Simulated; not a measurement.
The gradient vanishes at this geometry of C2H8Ge2 (drawn as C=[CH][GeH2][GeH3]) (point group Cs).

```xyz
12

C     -1.2986    -1.6427     0.0201
C      0.0297    -1.6591     0.0443
Ge     1.1944    -0.0840     0.0236
Ge    -0.0328     2.0383    -0.0543
H     -1.8801    -2.5596     0.0337
H     -1.8703    -0.7215    -0.0142
H      0.5368    -2.6210     0.0788
H      2.0928    -0.1184     1.2804
H      2.1370    -0.1837    -1.1968
H      0.3491     2.8345    -1.3161
H      0.3001     2.8980     1.1793
H     -1.5580     1.8192    -0.0787
```
Charge 0, spin multiplicity 1.

### Question
Minimum or saddle, according to B3LYP (VWN5)/def2-TZVP, restricted?

### Answer
First-order saddle, 73i cm⁻¹. Vibrational wavenumbers (cm⁻¹): 73i, 62, 102, 253, 305, 339, 438, 473, 540, 566, 699, 703 (the lowest ones). The lowest imaginary mode moves mainly H11, H10, H12. Stepping along it and relaxing lowers the energy by 2.27 kJ/mol: the bonds are kept (that point against this one: another conformation, C–Ge–Ge–H torsions 60/180° against 0/120°), and the point group is then Cs (minimum). Another start of this set ends 2.31 kJ/mol lower than the final point (same bonds; that end against this one: another conformation, C–C–Ge–Ge torsions 114° against 0°; C1).
